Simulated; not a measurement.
A nudged elastic band was laid between two geometries of CH6Sn (8 atoms, charge 0, multiplicity 1).

All numbers below come from an electronic-structure code, RKS CAM-B3LYP-D4/def2-SVP.

```json
{
  "movable images": "5",
  "climbing image": "yes",
  "spring": "5.0 eV/Å²",
  "optimiser": "quadratic models (default)",
  "start path": "through a guess of the saddle point",
  "force threshold": "0.05 eV/Å",
  "iteration limit": "60",
  "end points": "relaxed"
}
```

First end point:

```xyz
8
Properties=species:S:1:pos:R:3
Sn 0.449 0.019 0.036
C 1.059 -0.022 2.098
H 0.183 -0.137 2.751
H 1.744 -0.863 2.273
H 1.573 0.913 2.358
H 1.823 0.162 -0.976
H -0.588 1.352 -0.243
H -0.384 -1.424 -0.359
```

Last end point:

```xyz
8
Properties=species:S:1:pos:R:3
Sn 0.005 -0.049 -0.988
C 1.543 0.021 1.849
H 0.479 -0.235 1.734
H 2.034 -0.783 2.412
H 1.621 0.971 2.392
H 2.051 0.123 0.878
H -0.908 1.238 -0.175
H -0.966 -1.286 -0.163
```

What changes between the two ends?

Bonds broken: Sn1–C2, Sn1–H6. Bonds formed: C2–H6. CH6Sn becomes CH4 + H2Sn.

Give the energies along the band, and the barrier.

It converged. The highest image is number 3 of 0 to 6, 2.52 eV above the first end and 2.19 eV above the last; the last end lies 0.33 eV above the first. Neighbouring images differ by up to 1.5 eV, so the band resolves the path poorly. A vibrational analysis at the climbing image gives one clearly imaginary mode, 1234i cm⁻¹: a first-order saddle point. The orbitals stay closed-shell, which can raise the energy where a bond breaks towards radicals; this wasn't checked here.

```csv
image,path coordinate (Å),energy (eV),Sn1–C2 (Å),Sn1–H6 (Å),C2–H6 (Å)
0,0.00,0.00,2.15,1.71,3.17
1,0.54,0.23,2.12,1.70,2.74
2,1.09,1.32,2.19,1.66,2.23
3,1.63,2.52,2.48,1.70,1.77
4,2.20,1.01,2.70,1.96,1.22
5,2.76,0.35,3.13,2.40,1.11
6,3.32,0.33,3.23,2.77,1.10
```

What is the geometry of the highest image?


```xyz
8
Properties=species:S:1:pos:R:3
Sn 0.320 0.027 -0.472
C 1.175 -0.005 1.857
H 0.226 -0.190 2.372
H 1.886 -0.812 2.067
H 1.586 0.972 2.133
H 1.871 0.067 0.235
H -0.667 1.366 -0.069
H -0.539 -1.425 -0.186
```

The band took 18 iterations and roughly 2.6 core-minutes.

The run took 85 s on 2 threads of Intel(R) Xeon(R) 6975P-C (Granite Rapids) (shared host), peak memory 0.19 GiB.
